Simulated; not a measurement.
Reactions of CH3ClF2Si, SMILES `F[SiH2]C(F)Cl`.

Program: an electronic-structure code. Geometries: PBE0-D4/def2-TZVP. ΔE: electronic, gas phase. CCSD(T)/CBS adds triple-zeta CCSD(T) − MP2 to the extrapolated MP2 energy (def2 sets, frozen cores). This one scheme is used for every species. def2 core potentials past Kr. For Ge, Te outer-core shells are correlated without core-valence functions, which leaves a few kJ/mol of doubt a bond. Scalar relativity is left out up to krypton. Each species was taken in one conformer, which may not be the lowest.

(1) Order these by ΔE at CCSD(T)/CBS, lowest first. (An estimate is asked.)
A. `F[SiH2]C(F)Cl` + H₂Te → `FC(Cl)[TeH]` + `F[SiH3]`
B. `F[SiH2]C(F)Cl` + `C#CO` → `C#CO[SiH2]F` + `FCCl`
C. `F[SiH2]C(F)Cl` + HCl → `FC(Cl)Cl` + `F[SiH3]`
D. `F[SiH2]C(F)Cl` + `C=N` → `C=N[SiH2]F` + `FCCl`
E. `F[SiH2]C(F)Cl` + `[SiH3]S` → `F[SiH2]S[SiH3]` + `FCCl`
F. `F[SiH2]C(F)Cl` + `[AlH2][GeH3]` → `F[SiH2][AlH][GeH3]` + `FCCl`

Largest T1 diagnostic: 0.013, for `C#CO`.

Results:

(1) B (-30.5 kcal/mol), E (-22.2 kcal/mol), D (-17.4 kcal/mol), F (-3.9 kcal/mol), A (+7.4 kcal/mol), C (+11.6 kcal/mol).

Wall-clock times of runs on species here (2 to 10 atoms): PBE0-D4/def2-TZVP relaxation (14 runs), 0.65 s to 2.6 min each; PBE0-D4/def2-TZVP vibrational analysis (14 runs), 1.5 s to 8.5 min each. They ran on 2 to 4 threads of various Arm Neoverse and Intel Xeon processors (where recorded). Some hosts were shared, so the times are rough. The program was a development build.
